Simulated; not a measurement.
Series: H-ended Si [110] rods of face-fused adamantane cages. Gas-phase values, no solvent. Each species was relaxed from one start; no search for lower structures was made at this level. All members: neutral, multiplicity 1. Level: PBE-D3(BJ)/def2-SVP.  The ionisation energy is E(N − 1 electrons) − E(N electrons) at the parent's geometry.

```
species                  n (atoms other than H)     1/n  vertical ionisation energy (Delta-SCF) (eV)
-----------------------  ----------------------  ------  -------------------------------------------
Si46H52 rod of 10 cages                      46  0.0217                                         6.56
Si38H44 rod of 8 cages                       38  0.0263                                         6.75
Si30H36 rod of 6 cages                       30  0.0333                                         7.00
Si22H28 rod of 4 cages                       22  0.0455                                     withheld
Si18H24 rod of 3 cages                       18  0.0556                                         7.68
Si14H20 rod of 2 cages                       14  0.0714                                         7.99
Si10H16 rod of 1 cage                        10  0.1000                                         8.60
```

**Question.** Fit vertical ionisation energy (Delta-SCF) = a + b·x to the 6 complete rows by least squares, with x = 1/n. Give a, b and the rms residual, and predict the withheld value.

**Answer.** Means of the 6 rows: x̄ = 0.051383, ȳ = 7.43 eV. Σ(x − x̄)² = 0.0046193 and Σ(x − x̄)(y − ȳ) = 0.1198, so b = 25.935 and a = ȳ − b·x̄ = 6.097 eV. The rms residual is 0.084 eV. At x = 0.0455 the line gives 7.28 eV. The run for Si22H28 rod of 4 cages gave 7.39 eV, so the line is off by 0.11 eV, within twice the rms residual.

Codes: unnamed code.
